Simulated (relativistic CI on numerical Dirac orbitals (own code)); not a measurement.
# Calculated levels, Fl46+

Computed by Dirac-Coulomb-Breit CI, KLI orbitals optimised for each configuration, model QED (radiative potential, 1s self-energy scaled to tabulated hydrogen-like ionisation energies up to Z = 110 and extrapolated), unscaled Slater integrals (own radial code, finite nucleus).

CI space (outside the closed core [Kr] 4d10): 4f14.5s2.5p6, 4f14.5s2.5p5.5d, 4f14.5s2.5p5.5f, 4f14.5s.5p6.5d, 4f14.5s2.5p5.5g, 4f14.5s.5p6.5f, 4f14.5s2.5p5.6s, 4f14.5s.5p6.5g, 4f14.5s2.5p5.6p, 4f14.5s2.5p5.6d, 4f14.5s.5p6.6s, 4f13.5s2.5p6.5d, 4f14.5s2.5p5.6f, 4f14.5s.5p6.6p, 4f14.5p6.5d.5f, 4f14.5p6.5d2, 4f14.5p5.5d3, 4f14.5p5.5d2.5f, 4f14.5p5.5d2.5g, 4f14.5p5.5d2.6s, 4f14.5p6.5f2, 4f14.5p5.5d.5f2, 4f14.5p5.5f3, 4f14.5p5.5f2.5g, 4f14.5p5.5f2.6s, 4f14.5p6.5g2, 4f14.5p5.5d.5g2, 4f14.5p5.5f.5g2, 4f14.5p5.5g3, 4f14.5p5.5g2.6s. Double excitations out of closed p, d and f shells are left out; levels of such configurations are missing from the list, as are those of other unlisted configurations, and high levels can miss mixing partners. These lack a partner that the ground configuration has and come out too high: 4f14.5s2.5p5.6p, 4f14.5s2.5p5.6d, 4f13.5s2.5p6.5d, 4f14.5s2.5p5.6f.

```csv
No.,Configuration,Term,J,E (eV),%,Next component (%),Landé g,jj configuration (%)
1,4f14.5s2.5p6,1S,0,0.000,100,,,closed (100)
2,4f14.5s2.5p5.5d,3P°,0,167.858,100,,,5p3/2^3 5d3/2 (100)
3,4f14.5s2.5p5.5d,3P°,1,173.332,65,33 3D°,1.156,5p3/2^3 5d3/2 (98)
4,4f14.5s2.5p5.5d,3F°,3,175.009,55,38 1F°,1.065,5p3/2^3 5d3/2 (100)
5,4f14.5s2.5p5.5d,3D°,2,176.228,54,19 3F°,1.069,5p3/2^3 5d3/2 (100)
6,4f14.5s2.5p5.5d,3F°,4,218.826,100,,1.245,5p3/2^3 5d5/2 (100)
7,4f14.5s2.5p5.5d,1D°,2,221.174,47,42 3P°,1.202,5p3/2^3 5d5/2 (100)
8,4f14.5s2.5p5.5d,3D°,3,226.010,70,28 1F°,1.230,5p3/2^3 5d5/2 (100)
9,4f14.5s2.5p5.5d,1P°,1,243.412,58,21 3D°,0.994,5p3/2^3 5d5/2 (97)
10,4f14.5s2.5p5.5f,3D,1,440.395,99,1 4f14.5s.5p6.5d 3D,0.495,5p3/2^3 5f5/2 (99)
11,4f14.5s2.5p5.5f,3D,2,445.594,62,37 3F,0.978,5p3/2^3 5f5/2 (91)
12,4f14.5s2.5p5.5f,3G,4,446.200,55,40 1G,1.034,5p3/2^3 5f5/2 (100)
13,4f14.5s2.5p5.5f,3F,3,448.751,52,23 3G,1.002,5p3/2^3 5f5/2 (99)
14,4f14.5s2.5p5.5f,3G,5,456.783,100,,1.196,5p3/2^3 5f7/2 (100)
15,4f14.5s2.5p5.5f,1F,3,459.481,46,40 3D,1.131,5p3/2^3 5f7/2 (99)
16,4f14.5s2.5p5.5f,3F,4,463.032,70,26 1G,1.173,5p3/2^3 5f7/2 (100)
17,4f14.5s2.5p5.5f,1D,2,466.231,64,19 3F,0.961,5p3/2^3 5f7/2 (91)
18,4f14.5s2.5p5.5d,3F°,2,467.810,74,21 1D°,0.762,5p1/2 5p3/2^4 5d3/2 (100)
19,4f14.5s2.5p5.5d,3D°,1,483.298,46,40 1P°,0.835,5p1/2 5p3/2^4 5d3/2 (99)
20,4f14.5s2.5p5.5d,3P°,2,516.016,46,37 3D°,1.280,5p1/2 5p3/2^4 5d5/2 (100)
21,4f14.5s2.5p5.5d,3F°,3,517.941,43,34 1F°,1.106,5p1/2 5p3/2^4 5d5/2 (100)
22,4f14.5s2.5p5.6s,3P°,2,548.652,100,,1.495,5p3/2^3 6s (100)
23,4f14.5s2.5p5.6s,1P°,1,551.241,66,34 3P°,1.163,5p3/2^3 6s (100)
24,4f14.5s.5p6.5d,3D,1,598.166,99,1 4f14.5s2.5p5.5f 3D,0.497,5s 5d3/2 (99)
25,4f14.5s.5p6.5d,3D,2,600.663,67,31 1D,1.107,5s 5d3/2 (97)
26,4f14.5s2.5p5.6p,3P,1,608.959,49,31 3S,1.506,5p3/2^3 6p1/2 (100)
27,4f14.5s2.5p5.6p,3D,2,610.097,50,33 1D,1.159,5p3/2^3 6p1/2 (99)
28,4f14.5s.5p6.5d,3D,3,644.047,99,1 4f14.5s2.5p5.5f 3F,1.326,5s 5d5/2 (99)
29,4f14.5s.5p6.5d,1D,2,650.611,68,32 3D,1.048,5s 5d5/2 (99)
30,4f14.5s2.5p5.5g,3F°,2,670.576,100,,0.664,5p3/2^3 5g7/2 (100)
```

Energies count from the lowest computed level; ° marks odd parity. Filled j subshells are mostly left out of the jj labels.

The mean weight of the leading LS term, summed over parents, in these 30 levels is 70 %, and that of the leading jj configuration (from the same eigenvectors) 99 %, so jj coupling describes them better and the LS labels are nominal.

At this charge energies of transitions that change n are usually good to better than 1 %, and those within a shell (Δn = 0) to a few per cent.

LS names give the leading component of a level, which can be under half, so a name can repeat, a term be missing and a line seem to break the LS rules.

Run time: the run behind this needed 5.8 s (wall time) on one thread of AMD EPYC 9R45 (Zen 5). The host was shared with other jobs.
